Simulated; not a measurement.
A set of 12 reactions (ligand exchange), with CCSD(T)/CBS values in kJ/mol:

```
                                                                                      reaction      ΔE
                                        `N[SiH2]N[SiH](N)O` + HCl → `N[SiH](O)Cl` + `N[SiH2]N`   -22.5
`BN([SiH2][SiH3])[SiH2]Cl` + `[CH2]1[NH][AlH]1` → `[SiH3][SiH2][N]1[CH2][AlH]1` + `BN[SiH2]Cl`   -28.5
                                                            `CB(O)CN` + HCl → `NCB(O)Cl` + CH₄   -91.3
                        `[OH][GeH]([GeH3])[GeH3]` + `CSS` → `CS[S][GeH3]` + `[OH][GeH2][GeH3]`   -13.1
                                         `[SiH3]B[SiH2]Cl` + `C=N` → `C=NB[SiH3]` + `[SiH3]Cl`  -141.7
                        `[NH]=[V]([NH2])([OH])[Cl]` + NH₃ → `[NH]=[V]([NH2])([NH2])[OH]` + HCl    89.6
                         `BN([SiH2][SiH3])[SiH2]Cl` + `OBO` → `OBO[SiH2][SiH3]` + `BN[SiH2]Cl`   -40.8
                                       `O/[C]([AlH2])=C\Cl` + `BS` → `B[S][AlH2]` + `O/C=C\Cl`   -90.0
                                                     `CO[SiH](N)O` + NH₃ → `CO[SiH](N)N` + H₂O    43.1
                         `F[SiH2][GeH2][SiH3]` + `[SiH3]S` → `F[SiH2]S[SiH3]` + `[SiH3][GeH3]`   -58.0
                                `[AlH2][O][SiH2][AlH2]` + HBr → `[AlH2][Br]` + `O[SiH2][AlH2]`    -7.6
                         `CC[O][GaH2]` + `F[SiH2]N[SiH3]` → `F[SiH2][N]([SiH3])[GaH2]` + `CCO`    -3.2
```

Program: an electronic-structure code. Geometries: PBE0-D4/def2-TZVP. ΔE: electronic, gas phase. CBS: MP2 limit from def2 TZ/QZ plus the TZ coupled-cluster correction, frozen cores. This one scheme is used for every species. Double bonds are as drawn, so ΔE can hold a change between cis and trans. Functionals use def2-TZVPP. B3LYP here is the variant with VWN-RPA as its local correlation; programs differ in this. For Br, Ga, Ge, V outer-core shells are correlated without core-valence functions, which leaves a few kJ/mol of doubt a bond. Scalar relativity is left out up to krypton. One conformer a species, not always the lowest.

(1) Give the mean, mean absolute and largest difference (level minus CCSD(T)/CBS, kJ/mol) for: PBE-D4, r2SCAN-D4, PBE0-D4, B3LYP-D4, ωB97X-V, B2PLYP, PBE, r2SCAN, PBE0, SCS-MP2/def2-TZVPP, CCSD/def2-TZVPP, MP2/def2-QZVPP, HF/CBS(def2), CCSD/CBS(def2). (Best estimate.)

The largest T1 diagnostic in the set is 0.030, for `[NH]=[V]([NH2])([OH])[Cl]` (customary mark 0.02).

CCSD(T)/CBS is a level of theory with its own doubt, and the functionals carry their triple-zeta basis error, so these figures describe this set and don't rank the functionals.

Answers

(1) Computed: 
```csv
level,mean,mean absolute,largest
PBE-D4,0.5,4.3,-15.6
r2SCAN-D4,-0.9,4.6,-16.6
PBE0-D4,-0.3,2.6,-7.5
B3LYP-D4,0.7,4.4,-15.2
ωB97X-V,0.4,1.9,6.4
B2PLYP,-0.4,6.1,-13.9
PBE,-0.9,6.3,-17.3
r2SCAN,-1.4,5.3,-17.0
PBE0,-1.6,4.6,-9.2
SCS-MP2/def2-TZVPP,0.7,4.2,17.3
CCSD/def2-TZVPP,1.4,2.4,4.6
MP2/def2-QZVPP,-0.5,4.4,20.3
HF/CBS(def2),-3.5,9.6,-22.6
CCSD/CBS(def2),-0.2,1.7,3.6
```

Wall-clock times of runs on species here (2 to 15 atoms): PBE-D4/def2-TZVPP single point (43 runs), 0.25 to 15 s each on 2 to 4 threads, plus one NVIDIA H100 GPU for 4 of the runs; B3LYP-D4/def2-TZVPP single point (43 runs), 0.25 to 30 s each on 2 to 4 threads, plus one NVIDIA H100 GPU for 4 of the runs; wB97X-V/def2-TZVPP single point (43 runs), 0.5 to 42 s each on 2 to 4 threads, plus one NVIDIA H100 GPU for 4 of the runs; CCSD(T)/def2-QZVPP single point (13 runs), 0.95 to 24 s each on 2 threads, plus one NVIDIA H100 GPU for 5 of the runs; CCSD(T)/def2-TZVPP single point (43 runs), 0.25 s to 9.7 min each on 2 to 4 threads, plus one NVIDIA H100 GPU for 8 of the runs; PBE0-D4/def2-TZVP vibrational analysis (33 runs), 0.8 s to 8.5 min each on 2 to 4 threads, plus one NVIDIA H100 GPU for one of the runs. They ran on various AMD EPYC, Arm Neoverse and Intel Xeon processors (where recorded). Some hosts and some GPUs were shared, so the times are rough. The program was a development build.
